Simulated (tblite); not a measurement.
Compound: C₇H₁₁O (doublet state).
Structure used (GFN2-xTB), in Å, numbered top down from 1:
```
atom  x, y, z in Å
C1     2.2845    0.2830   -0.6267
C2     1.0063   -0.0375    0.0587
C3     0.1753   -1.1572   -0.4614
C4    -1.2152   -1.2546    0.1681
C5    -2.0489   -0.0252   -0.0874
C6    -1.6937    1.2467    0.0536
O7    -0.5423    1.8005    0.4961
C8     0.4544    0.9154    1.0464
H9     2.1654    1.1306   -1.3118
H10    2.6373   -0.5683   -1.2049
H11    3.0539    0.5666    0.0934
H12    0.0604   -1.0460   -1.5502
H13    0.7082   -2.1082   -0.3124
H14   -1.7304   -2.1142   -0.2653
H15   -1.1255   -1.4493    1.2407
H16   -3.0496   -0.2055   -0.4500
H17   -2.3864    2.0377   -0.2076
H18    0.0049    0.4014    1.9064
H19    1.2316    1.5934    1.4067
```

Computed values, GFN2-xTB/tblite, gas phase, harmonic and unscaled. The method is semi-empirical: single wavenumbers can be off by several per cent or more. One conformer, not necessarily the lowest. Open shells enter through the occupations alone, without spin polarisation, and single modes of such species can be off by tens of per cent.

Harmonic wavenumbers (cm⁻¹): 40.6, 79.1, 138.2, 213.7, 275.8, 327.2, 368.9, 389.7, 480.0, 550.4, 721.1, 752.8, 794.5, 860.3, 875.8, 886.7, 926.3, 973.1, 983.7, 995.7, 1022.9, 1061.0, 1126.0, 1140.0, 1181.3, 1213.4, 1263.8, 1273.7, 1301.6, 1313.4, 1332.0, 1354.6, 1360.5, 1395.5, 1448.3, 1458.2, 1468.9, 1483.0, 1499.0, 1726.5, 2834.6, 2877.2, 2878.6, 2898.6, 2942.8, 2974.2, 2981.6, 2984.0, 3030.5, 3046.4, 3084.6.

A = 3042, B = 1991, C = 1384 MHz; mass 111.081 u (most abundant isotopes); point group C1, symmetry number 1; spin multiplicity 2.

Zero-point energy?

½Σν̃ = 35295 cm⁻¹ = 100.91 kcal/mol.

What is S at 273.15 K and 1 bar for an ideal gas of classical rigid rotors and harmonic oscillators?

Translation 39.62, rotation 27.78, vibration 20.33, spin (R ln 2) 1.38: S = 89.1 cal/(mol K).

And Cp and H(273.15 K) − H(0)?

Cp = 30.48 cal/(mol K), of which vibrations give 22.53 (their classical limit is 51 R = 101.3); H(273.15 K) − H(0) = 5.11 kcal/mol without the zero-point energy, 2.94 from vibrations.

How do the functions run with temperature in this model?

```
 T (K)  S (cal/(mol K))  Cp (cal/(mol K))  H − H(0) (kcal/mol)  G − H(0) (kcal/mol)  ln q(vib)
   150             74.6              19.6                 2.06                -9.13       2.40
   250             86.5              28.2                 4.43               -17.19       4.35
298.15             91.9              33.0                 5.91               -21.49       5.31
   400            103.0              43.4                 9.80               -31.42       7.39
   600            124.0              60.1                20.24               -54.15      11.66
   900            151.7              76.4                40.93               -95.62      18.08
```

q(vib) and H(0) count from the zero-point level.

What must be added to the electronic energy to get the Gibbs energy at 273.15 K and 1 bar?

ZPE + [H(273.15 K) − H(0)] − T·S = 100.91 + 5.11 − 24.34 = 81.68 kcal/mol.

Hindered rotation and anharmonicity are outside this model. Other conformers, if any are populated, would add a mixing term that is left out. The structure is chiral; the term R ln 2 for an equal mix with its mirror image is left out.

The run took 0.48 s on an Arm Neoverse V2 with one thread (shared host). This covers the Hessian and the dipole derivatives.
